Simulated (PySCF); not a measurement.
# Po²⁺ (polonium, charge +2) across methods

[Xe] 4f14 5d10 6s1 6p3, high-spin 5S determinant (an excited configuration). All numbers are calculated (PySCF 2.14, the spin-free X2C one-electron Hamiltonian (Gaussian nucleus), in aug-cc-pwCVTZ-DK3 with one added diffuse shell each of s, d, f type (12s10p9d6f1g, 138 functions)).

```csv
method,E (hartree),mean ε 5d β (eV),mean ε 6s α (eV),mean ε 6p α (eV),Σ⟨r²⟩ (bohr²),⟨S²⟩
PBE,-22194.41,-52.245,-35.988,-23.148,53.75,6.002
LDA,-22181.03,-52.466,-36.187,-23.269,53.72,6.002
UHF,-22188.06832,-61.688,-43.810,-27.708,53.97,6.007
r2SCAN,-22194.30,-53.025,-36.942,-23.651,53.57,6.005
PBE0,-22194.08,-54.925,-38.187,-24.457,53.66,6.003
```

Spin-orbit coupling, which splits the p, d and f shells strongly at this Z, is absent. Spin-orbit coupling is strong in this species (close to jj coupling), so the high-spin LS determinant is a model state, not a physical level.
